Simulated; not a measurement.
Values are calculated unless marked as measured or tabulated.
All-electron atom: Ac3+ in [Xe] 4f14 5d9.75 6s2 6p6 5f0.25 (fractional occupations, a model configuration). Code: a radial shooting solver on a logarithmic mesh with Libxc functionals. Model: scalar-relativistic Kohn-Sham, Wu-Cohen GGA, spin-polarised, spherical densities, finite nucleus; open shells are filled with parallel spins first (spin-orbit coupling, left out, can overturn this in heavy ions); Fermi nuclear charge, rms radius 5.6697 fm.

Radial electron density D(r) = 4 pi r^2 rho(r):

```
   r/bohr * D(r) (the largest magnitude, 172, reaches the edge; | marks zero)
 0.001913 |             *
 0.002227 |               *
 0.002592 |                  *
 0.003042 |                     *
 0.003542 |                         *
 0.004123 |                            *
   0.0048 |                                *
 0.005588 |                                   *
 0.006505 |                                     *
 0.007573 |                                       *
 0.008887 |                                        *
  0.01035 |                                       *
  0.01204 |                                      *
  0.01402 |                                     *
  0.01632 |                                   *
    0.019 |                                   *
  0.02212 |                                    *
  0.02596 |                                        *
  0.03022 |                                             *
  0.03518 |                                                   *
  0.04096 |                                                      *
  0.04768 |                                                      *
  0.05551 |                                                   *
  0.06462 |                                              *
  0.07583 |                                           *
  0.08828 |                                            *
   0.1028 |                                                *
   0.1196 |                                                    *
   0.1393 |                                                  *
   0.1622 |                                          *
   0.1888 |                                  *
   0.2215 |                               *
   0.2579 |                                 *
   0.3002 |                                    *
   0.3495 |                                  *
   0.4069 |                           *
   0.4737 |                  *
   0.5514 |             *
   0.6471 |           *
   0.7534 |          *
    0.877 |        *
    1.021 |     *
    1.189 |   *
    1.384 |  *
    1.611 |  *
     1.89 | *
    2.201 |*
    2.562 |*
    2.983 *
    3.472 *
    4.042 *
    4.706 *
    5.522 *
    6.429 *
```

D(r) has 4 maxima, at r = 0.00918, 0.0444, 0.124, 0.308 bohr, and minima at 0.0183, 0.0783, 0.220 bohr, inside which lie 1.86, 10.86, 30.07 electrons.

The calculation behind this took 0.35 s of wall time on one thread (processor not recorded).
